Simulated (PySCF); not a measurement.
Someone meant to run CASSCF(10,8)/STO-3G in PySCF on C₃H₁₂BeSi₂, singlet, geometry from GFN2-xTB (such geometries of metal compounds can be far from the true shape).

PySCF was given this input:
```python
from pyscf import gto, scf, mcscf
import numpy

mol = gto.M(
    atom='''
Be   -0.43653231    1.04753694    0.37656694
Si   -1.22503357    2.99117146    1.06669092
H    -1.99348200    2.99147019    2.32491585
H    -2.15968622    3.69728249    0.17150915
H    -0.24486474    4.05784253    1.34059026
Si    0.36226400   -0.89493667   -0.31622842
C    -0.91586973   -2.02000114   -1.20827217
C     1.07483952   -2.01476464    1.07423739
C     1.80661369   -0.74469736   -1.57581082
H    -0.47706176   -2.96011856   -1.53274379
H    -1.75145319   -2.25927275   -0.55600163
H    -1.32335109   -1.53034414   -2.08872598
H     0.31371884   -2.26000614    1.81008517
H     1.88571606   -1.51904315    1.60125508
H     1.46488013   -2.95180524    0.68504687
H     2.64772995   -0.20682099   -1.14662903
H     1.49722216   -0.20318565   -2.46574632
H     2.17203430   -1.71665437   -1.89722489
''',
    basis='sto-3g',
    verbose=4,
)

mf = scf.RHF(mol)
mf.kernel()
mc = mcscf.CASSCF(mf, 10, 8)
mc.fix_spin_(ss=0.0)
mc.kernel()
occ = numpy.linalg.eigvalsh(mc.fcisolver.make_rdm1(mc.ci, mc.ncas, mc.nelecas))[::-1]
ss = mc.fcisolver.spin_square(mc.ci, mc.ncas, mc.nelecas)[0]
print('natural occupations', occ.round(4), ' <S^2>', round(ss, 4))
```

What the program printed (banner, timings and long lists left out):

```
PySCF version 2.14.0

[INPUT] verbose = 4
[INPUT] num. atoms = 18
[INPUT] num. electrons = 62
[INPUT] charge = 0
[INPUT] spin (= nelec alpha-beta = 2S) = 0
[INPUT] symmetry False subgroup None
[INPUT] Mole.unit = angstrom
[INPUT] Symbol           X                Y                Z      unit          X                Y                Z       unit  Magmom
[...]
nuclear repulsion = 294.528706699184
number of shells = 34
number of NR pGTOs = 150
number of NR cGTOs = 50
basis = sto-3g
ecp = {}

******** <class 'pyscf.scf.hf.RHF'> ********
method = RHF
initial guess = minao
damping factor = 0
level_shift factor = 0
DIIS = <class 'pyscf.scf.diis.CDIIS'>
diis_start_cycle = 1
diis_space = 8
diis_damp = 0
SCF conv_tol = 1e-09
SCF conv_tol_grad = None
SCF max_cycles = 50
direct_scf = True
direct_scf_tol = 1e-13
Set gradient conv threshold to 3.16228e-05
Initial guess from minao.
init E= -704.711973456442
[...]
cycle= 1 E= -704.870962900477  delta_E= -0.159  |g|= 0.274  |ddm|= 4.52
[...]
cycle= 2 E= -704.910181369645  delta_E= -0.0392  |g|= 0.0696  |ddm|= 0.621
[...]
cycle= 3 E= -704.913414647459  delta_E= -0.00323  |g|= 0.019  |ddm|= 0.189
[...]
cycle= 4 E= -704.913607932342  delta_E= -0.000193  |g|= 0.00176  |ddm|= 0.05
[...]
cycle= 5 E= -704.913610064247  delta_E= -2.13e-06  |g|= 0.000406  |ddm|= 0.00476
[...]
cycle= 6 E= -704.913610200109  delta_E= -1.36e-07  |g|= 7.78e-05  |ddm|= 0.00132
[...]
cycle= 7 E= -704.913610205926  delta_E= -5.82e-09  |g|= 1.34e-05  |ddm|= 0.000289
[...]
cycle= 8 E= -704.913610206091  delta_E= -1.65e-10  |g|= 1.3e-06  |ddm|= 5.2e-05
[...]
Extra cycle  E= -704.913610206087  delta_E= 3.41e-12  |g|= 4.21e-07  |ddm|= 2.98e-06
converged SCF energy = -704.913610206087

******** <class 'pyscf.mcscf.mc1step.CASSCF'> ********
CAS (4e+4e, 10o), ncore = 27, nvir = 13
max_cycle_macro = 50
max_cycle_micro = 4
conv_tol = 1e-07
conv_tol_grad = None
orbital rotation max_stepsize = 0.02
orbital rotation threshold for CI restart = 0.01
augmented hessian ah_max_cycle = 30
augmented hessian ah_conv_tol = 1e-12
augmented hessian ah_linear dependence = 1e-14
augmented hessian ah_level shift = 1e-08
augmented hessian ah_start_tol = 2.5
augmented hessian ah_start_cycle = 3
augmented hessian ah_grad_trust_region = 3
kf_trust_region = 3
kf_interval = 4
ci_response_space = 4
ci_grad_trust_region = 3
with_dep4 0
natorb = False
canonicalization = True
sorting_mo_energy = False
ao2mo_level = 2
internal_rotation = False
[...]
CASCI E = -704.941767145836  S^2 = 0.0000000
[...]
               |grad[o]|=0.00335  |grad[c]|=0.00351  |ddm|=0.00203  |maxRot[o]|=0.042
macro iter   8 ( 14 JK    4 micro), CASSCF E = -704.969659998903  dE = -3.09350604e-04  S^2 = 0.0000000
               |grad[o]|=0.00254  |grad[c]|=0.00189  |ddm|=0.00176  |maxRot[o]|=0.0603
macro iter   9 ( 14 JK    4 micro), CASSCF E = -704.969714042869  dE = -5.40439663e-05  S^2 = 0.0000000
               |grad[o]|=0.00144  |grad[c]|=0.00406  |ddm|=0.00186  |maxRot[o]|=0.0167
macro iter  10 ( 12 JK    4 micro), CASSCF E = -704.969774015483  dE = -5.99726146e-05  S^2 = 0.0000000
               |grad[o]|=0.00129  |grad[c]|=0.00167  |ddm|=0.00156  |maxRot[o]|=0.0244
macro iter  11 (  4 JK    1 micro), CASSCF E = -704.969831113215  dE = -5.70977315e-05  S^2 = 0.0000000
               |grad[o]|=0.000946  |grad[c]|=0.00422  |ddm|=0.00123  |maxRot[o]|=0.0363
macro iter  12 (  6 JK    2 micro), CASSCF E = -704.969855150134  dE = -2.40369191e-05  S^2 = 0.0000000
               |grad[o]|=0.000554  |grad[c]|=0.00126  |ddm|=0.00134  |maxRot[o]|=0.0279
macro iter  13 ( 10 JK    3 micro), CASSCF E = -704.969865037352  dE = -9.88721763e-06  S^2 = 0.0000000
               |grad[o]|=0.000344  |grad[c]|=0.000262  |ddm|=0.00101  |maxRot[o]|=0.0199
macro iter  14 (  7 JK    2 micro), CASSCF E = -704.969868074823  dE = -3.03747140e-06  S^2 = 0.0000000
               |grad[o]|=0.000183  |grad[c]|=0.000465  |ddm|=0.000485  |maxRot[o]|=0.0115
macro iter  15 (  4 JK    1 micro), CASSCF E = -704.969868608819  dE = -5.33995603e-07  S^2 = 0.0000000
               |grad[o]|=9.09e-05  |grad[c]|=0.000444  |ddm|=0.000183  |maxRot[o]|=0.00368
macro iter  16 (  3 JK    1 micro), CASSCF E = -704.969868839649  dE = -2.30829983e-07  S^2 = 0.0000000
               |grad[o]|=6.82e-05  |grad[c]|=0.000289  |ddm|=0.000123  |maxRot[o]|=0.00239
macro iter  17 (  3 JK    1 micro), CASSCF E = -704.969868937836  dE = -9.81870016e-08  S^2 = 0.0000000
               |grad[o]|=4.34e-05  |grad[c]|=0.00019  |ddm|=7.76e-05  |maxRot[o]|=0.00157
1-step CASSCF converged in  17 macro (220 JK  51 micro) steps
CASSCF canonicalization
Density matrix diagonal elements [1.97125115 1.97343138 1.97346166 1.98263076 0.01015214 0.0101483
 0.01716209 0.01918724 0.01917579 0.02339949]
CASSCF energy = -704.969868937836
CASCI E = -704.969868937836  E(CI) = -10.4963027836410  S^2 = 0.0000000
natural occupations [1.9831 1.9736 1.9736 1.9709 0.0268 0.0217 0.0217 0.0137 0.0075 0.0075]  <S^2> 0.0
```

Problem. Why isn't this the intended calculation, and what should change?

Solution. The numbers of orbitals and electrons are swapped; PySCF takes orbitals first. The run ends without an error, but with the wrong result: -704.96987 Eh against -704.93333 Eh for the correct input (-22.93 kcal/mol). Mend: CASSCF(mf, 8, 10).
```diff
 mf.kernel()
-mc = mcscf.CASSCF(mf, 10, 8)
+mc = mcscf.CASSCF(mf, 8, 10)
 mc.fix_spin_(ss=0.0)
```
